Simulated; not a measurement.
# Molecular dynamics of C2H8N2Si

Input file:

```yaml
crystal:
  periodic: [false, false, false]
  atoms:
    - { symbol: "N", position_ang: [-1.822952, -0.724869, 1.378972] }
    - { symbol: C, position_ang: [-0.68385, 0.023585, 1.144979] }
    - { symbol: C, position_ang: [0.417661, -0.779387, 0.609002] }
    - { symbol: Si, position_ang: [0.52467, -0.151821, -1.207347] }
    - { symbol: "N", position_ang: [1.034683, 1.505378, -1.147145] }
    - { symbol: H, position_ang: [-2.586308, -0.058167, 1.608428] }
    - { symbol: H, position_ang: [-1.170438, -0.218465, 2.341395] }
    - { symbol: H, position_ang: [0.266579, -1.877441, 0.612818] }
    - { symbol: H, position_ang: [1.392961, -0.487819, 1.02588] }
    - { symbol: H, position_ang: [1.581447, -0.927948, -1.931273] }
    - { symbol: H, position_ang: [-0.793905, -0.450858, -1.864242] }
    - { symbol: H, position_ang: [1.364011, 1.967968, -1.992334] }
    - { symbol: H, position_ang: [0.49584, 2.144939, -0.564333] }
basis:
  gaussian: { orbitals: def2-mTZVP }
hamiltonian:
  xc: pbe
  dispersion: d4
md:
  timestep: 0.5
  n_steps: 200
  ensemble: nve
  temperature: 100.0
  initial_velocities: maxwell_boltzmann
  seed: 5174
```

Launched with:

```bash
$ dft run input.yaml --threads 2 --pin off --max-ram 3072MiB --backend cpu --events-out ev --progress --plain --runs-dir out
```

It starts at the highest image of a converged band. Of that band: Neighbouring images differ by up to 2.1 eV, so the band resolves the path poorly. A vibrational analysis at the climbing image gives one clearly imaginary mode, 1496i cm⁻¹: a first-order saddle point.

Output, in part (step lines, the closing report, with atoms numbered from 0):

```
md step     0: t =     0.00 fs  T =   100.0 K  F+E_penalty+E_count = -13049.65882422 eV  E_kin = 0.142186 eV  conserved = -13049.51663822 eV  (31 SCF iters)
md step     1: t =     0.50 fs  T =    98.5 K  F+E_penalty+E_count = -13049.65662049 eV  E_kin = 0.140017 eV  conserved = -13049.51660392 eV  (33 SCF iters)
md step     2: t =     1.00 fs  T =    94.2 K  F+E_penalty+E_count = -13049.65038902 eV  E_kin = 0.133872 eV  conserved = -13049.51651688 eV  (34 SCF iters)
md step     3: t =     1.50 fs  T =    88.0 K  F+E_penalty+E_count = -13049.64148579 eV  E_kin = 0.125080 eV  conserved = -13049.51640616 eV  (34 SCF iters)
md step     4: t =     2.00 fs  T =    81.1 K  F+E_penalty+E_count = -13049.63164644 eV  E_kin = 0.115342 eV  conserved = -13049.51630432 eV  (34 SCF iters)
md step     5: t =     2.50 fs  T =    74.7 K  F+E_penalty+E_count = -13049.62247258 eV  E_kin = 0.106235 eV  conserved = -13049.51623762 eV  (33 SCF iters)
md step     6: t =     3.00 fs  T =    69.5 K  F+E_penalty+E_count = -13049.61501637 eV  E_kin = 0.098797 eV  conserved = -13049.51621906 eV  (34 SCF iters)
md step     7: t =     3.50 fs  T =    65.6 K  F+E_penalty+E_count = -13049.60957426 eV  E_kin = 0.093329 eV  conserved = -13049.51624564 eV  (34 SCF iters)
[... lines left out ...]
Total energy: -13050.62473296 eV, -479.6016129052 hartree
Atom 0 at    -1.838210    -0.602376     1.311871 Å, force     2.734597     0.082898    -1.268864 eV/Å
Atom 1 at    -0.513280     0.090021     1.360890 Å, force    -4.654903    -4.112565    -1.546553 eV/Å
Atom 2 at     0.466813    -0.817955     0.612421 Å, force     0.721607     1.726410     1.133226 eV/Å
Atom 3 at     0.510114    -0.175986    -1.146633 Å, force     0.538564     0.770122    -0.622104 eV/Å
Atom 4 at     0.963671     1.489997    -1.241355 Å, force     0.066083     0.597623     0.063925 eV/Å
Atom 5 at    -2.662001    -0.024926     1.417384 Å, force    -0.218782     0.297017     0.465054 eV/Å
Atom 6 at    -2.095511    -1.525428     0.732057 Å, force     1.036697     2.128610     1.374564 eV/Å
Atom 7 at     0.586899    -1.918246     0.406182 Å, force    -0.748272     0.275862     0.929740 eV/Å
Atom 8 at     1.319474    -0.359673     1.141727 Å, force     1.100654    -0.926582    -0.659708 eV/Å
Atom 9 at     1.539196    -0.880186    -1.999847 Å, force    -0.149082    -0.178622     0.212129 eV/Å
Atom 10 at    -0.802724    -0.433409    -1.778120 Å, force    -0.478745    -0.340903    -0.058880 eV/Å
Atom 11 at     0.986041     1.886706    -2.183638 Å, force     0.093581     0.081808     0.156099 eV/Å
Atom 12 at     0.665034     2.200176    -0.562927 Å, force    -0.041998    -0.401677    -0.178627 eV/Å
Dipole moment:    -0.354761    -0.155029    -0.274404 e Å
```

The steps, from the saved trajectory:

| time (fs) | T (K) | potential energy less start (eV) | conserved less start (meV/atom) |
| --- | --- | --- | --- |
| 0.0 | 100 | 0.000 | 0.00 |
| 3.0 | 69 | 0.044 | 0.03 |
| 6.0 | 54 | 0.066 | 0.03 |
| 9.0 | 81 | 0.028 | 0.04 |
| 12.0 | 217 | -0.166 | 0.07 |
| 15.0 | 564 | -0.660 | 0.01 |
| 18.0 | 921 | -1.168 | -0.10 |
| 21.0 | 1043 | -1.341 | -0.03 |
| 24.0 | 1212 | -1.582 | -0.07 |
| 27.0 | 1358 | -1.790 | -0.11 |
| 30.0 | 1213 | -1.585 | -0.16 |
| 33.0 | 716 | -0.876 | -0.03 |
| 36.0 | 314 | -0.303 | 0.03 |
| 39.0 | 353 | -0.360 | 0.00 |
| 42.0 | 622 | -0.743 | -0.07 |
| 45.0 | 733 | -0.901 | -0.05 |
| 48.0 | 791 | -0.983 | 0.00 |
| 51.0 | 913 | -1.156 | 0.00 |
| 54.0 | 1176 | -1.531 | -0.07 |
| 57.0 | 1359 | -1.792 | -0.20 |
| 60.0 | 979 | -1.251 | -0.11 |
| 63.0 | 434 | -0.474 | 0.09 |
| 66.0 | 537 | -0.622 | 0.01 |
| 69.0 | 923 | -1.172 | -0.14 |
| 72.0 | 929 | -1.180 | -0.12 |
| 75.0 | 715 | -0.874 | 0.03 |
| 78.0 | 866 | -1.089 | -0.02 |
| 81.0 | 1180 | -1.537 | -0.10 |
| 84.0 | 1181 | -1.539 | -0.20 |
| 87.0 | 645 | -0.775 | -0.01 |
| 90.0 | 434 | -0.474 | 0.07 |
| 93.0 | 866 | -1.091 | -0.10 |
| 96.0 | 1226 | -1.604 | -0.25 |
| 99.0 | 926 | -1.176 | -0.06 |

The run went to its last step. The conserved energy stayed within 0.26 meV per atom of its start (net change -0.008 meV per atom), so the integration is sound. The system heated up, since it started high on the potential surface and ran downhill. A run of 0.1 ps of so small a system gives no equilibrium averages. The orbitals stay closed-shell, which can raise the energy where a bond breaks towards radicals; this wasn't checked here.

The step under study would form N1–H7 and break C2–H7. These pairs go: N1–H7 1.27 → 1.12 Å, C2–H7 1.31 → 2.35 Å. In the last frame they stand as after the step (other bonds may differ from the relaxed reactants and products). It ends as one piece, C2H8N2Si. Pairs count as bonded within 1.25 times the sum of covalent radii (0.12 Å more for H–H).

Last frame:

```xyz
13
Properties=species:S:1:pos:R:3
N -1.838 -0.602 1.312
C -0.513 0.090 1.361
C 0.467 -0.818 0.612
Si 0.510 -0.176 -1.147
N 0.964 1.490 -1.241
H -2.662 -0.025 1.417
H -2.095 -1.525 0.732
H 0.587 -1.918 0.406
H 1.319 -0.360 1.142
H 1.539 -0.880 -2.000
H -0.803 -0.433 -1.778
H 0.986 1.887 -2.184
H 0.665 2.200 -0.563
```

The run took 5.4 min on 2 threads of Intel(R) Xeon(R) Platinum 8488C (Sapphire Rapids), with other jobs on the host, peak memory 0.17 GiB.
